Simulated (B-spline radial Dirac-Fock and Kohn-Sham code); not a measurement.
# Mt⁸⁰⁺: scattering cross sections and density moments

System: meitnerium as Mt⁸⁰⁺, configuration 1s2 2s2 2p6 3s2 3p6 3d10 4s1 (predicted ground configuration).

These are calculated numbers from a B-spline atomic structure program; the model is relativistic Hartree-Fock (Dirac-Fock) wave functions, averaged over the configuration.

| Quantity | Value |
| --- | --- |
| Sum of ⟨r⟩ | 2.571 bohr |
| Sum of ⟨r²⟩ | 0.3306 bohr² |
| Sum of ⟨1/r⟩ | 875.32 per bohr |
| Langevin diamagnetic susceptibility | -0.262 × 10⁻⁶ cm³/mol |
| Lamb shielding (α²/3)Σ⟨1/r⟩ | 15540 ppm |

Coherent scattering is the Thomson cross section weighted by f₀², without anomalous dispersion; incoherent scattering is Klein-Nishina weighted by S. The Lamb formula is the non-relativistic shielding expression. Electron correlation is left out. A dash stands where the photon energy is too low for the impulse approximation behind that column.

```
hν (keV)  coherent (b)  incoherent (b)  incoherent per electron (b)
       1         559.2               –                            –
       2         558.3               –                            –
       5         551.9               –                            –
 17.4793         478.6               –                            –
      30         371.9           2.715                       0.0936
      50         232.3           4.754                        0.164
     100         92.72           7.466                        0.257
    1000         1.862           5.825                        0.201
```

Incoherent scattering overtakes coherent scattering between 100 and 1000 keV.
